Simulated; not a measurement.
This geometry of CH3AlFS (7 atoms, charge 1, multiplicity 1) is a first-order saddle point.

All numbers below come from RKS PBE0-D4/STO-3G.

```xyz
7
Properties=species:S:1:pos:R:3
C -0.657 1.091 1.027
S 0.690 0.269 0.577
Al 0.767 -1.204 -1.118
F -0.724 -1.235 -1.721
H -0.882 2.113 0.652
H -1.331 0.729 1.834
H 2.137 -1.763 -1.251
```

Task: Which two structures does it join? (They come from a converged band through this point; their orientation in space is the band's.)

Result: No bond is made or broken. The dihedral H6–C1–S2–Al3 goes from 0 to 180°. The two ends are copies of one structure, up to a mirror image or an exchange of like atoms.

Image 0:

```xyz
7
Properties=species:S:1:pos:R:3
C -0.450 1.323 0.356
S 1.079 0.774 0.173
Al 0.605 -1.394 -0.378
F -1.008 -1.443 -0.349
H -0.653 2.373 0.634
H -1.330 0.660 0.207
H 1.756 -2.293 -0.642
```

Image 10:

```xyz
7
Properties=species:S:1:pos:R:3
C -0.452 1.321 0.355
S 1.079 0.776 0.174
Al 0.607 -1.392 -0.378
F -1.006 -1.441 -0.349
H -1.329 0.656 0.205
H -0.656 2.372 0.634
H 1.757 -2.292 -0.642
```

Task: How far does it lie above each of them?

Result: 107.7 kJ/mol above the first and 107.7 kJ/mol above the second. This is the barrier of this one path; another mechanism may lie lower. Limits of this set-up: minimal basis.

Time of the run: 9.7 min on 1 thread of Intel(R) Xeon(R) Processor @ 2.50GHz (Skylake/Cascade Lake), with other jobs on the host, peak memory 0.11 GiB.
